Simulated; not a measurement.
The numbers below are computed, except where a source is named.
Ho+, 66 electrons, occupied as [Kr] 4d10 4f11 5s2 5p5 6s1 6p1 (not the ground configuration).

Code: a radial shooting solver on a logarithmic mesh with Libxc functionals. Model: Dirac Kohn-Sham, LDA (Slater exchange, VWN5 correlation), spin-unpolarised, spherical densities, point nucleus; open shells are shared between the two j in proportion to 2j + 1.

Energy parts (eV):
total: -343382.43
kinetic: 377797.85
electron-nucleus: -847608.21
Hartree: 133590.03
exchange-correlation: -7162.11

Orbitals (lengths in bohr, moments of r in powers of bohr; <r^-3> diverges for s and p1/2; r(max) is where P^2 peaks):
orbital	occ.	eigenvalue (eV)	<r>	r(max)	<r^-3>	small-component weight
1s1/2	2	-55400.11	0.02075	0.01312	-	6.27e-02
2s1/2	2	-9273.496	0.08758	0.07484	-	1.40e-02
2p1/2	2	-8829.803	0.07292	0.05625	-	1.40e-02
2p3/2	4	-7973.771	0.08009	0.06238	11580	1.29e-02
3s1/2	2	-2080.440	0.2296	0.2117	-	4.47e-03
3p1/2	2	-1885.973	0.2193	0.1991	-	4.42e-03
3p3/2	4	-1707.231	0.2328	0.2119	2506	4.10e-03
3d3/2	4	-1372.778	0.2054	0.1674	425.7	3.99e-03
3d5/2	6	-1333.685	0.2096	0.1710	373.7	3.90e-03
4s1/2	2	-420.7708	0.5192	0.4843	-	1.44e-03
4p1/2	2	-343.6036	0.5288	0.4868	-	1.36e-03
4p3/2	4	-303.3647	0.5602	0.5144	564.1	1.24e-03
4d3/2	4	-176.1412	0.5908	0.5181	81.74	1.06e-03
4d5/2	6	-168.8465	0.6019	0.5271	70.52	1.03e-03
5s1/2	2	-63.4138	1.265	1.132	-	2.99e-04
5p1/2	1.66667	-42.2162	1.416	1.232	-	2.37e-04
5p3/2	3.33333	-36.8956	1.517	1.315	73.39	2.08e-04
4f5/2	4.71429	-16.8791	0.8170	0.5205	10.19	6.13e-04
4f7/2	6.28571	-15.8845	0.8329	0.5260	9.735	5.98e-04
6s1/2	1	-11.4663	3.371	2.985	-	4.55e-05
5d3/2	0	-10.9718	2.341	1.808	4.546	8.68e-05
5d5/2	0	-10.5787	2.402	1.854	3.832	8.24e-05
6p1/2	0.333333	-7.5747	4.101	3.616	-	3.09e-05
6p3/2	0.666667	-7.0076	4.336	3.845	8.008	2.81e-05
7s1/2	0	-3.5093	7.357	6.953	-	1.34e-05
7p1/2	0	-2.3803	9.078	8.523	-	9.35e-06
7p3/2	0	-2.2317	9.538	8.955	2.100	8.55e-06
5f5/2	0	-1.4268	8.815	7.190	0.02828	5.25e-06
5f7/2	0	-1.4242	8.836	7.206	0.02986	5.35e-06

The highest occupied level is 6p3/2 at -7.008 eV. The configuration is held as typed, so some empty levels lie below it. The density falls to 0.001 e/bohr^3 at r = 5.01 bohr. Summed over all electrons, <r^2> = 67.17 bohr^2, which gives a Langevin (diamagnetic) susceptibility term of -53.2 x 10^-6 cm^3/mol.

Run time: the calculation behind this took 0.33 s of wall time on one thread (processor not recorded).
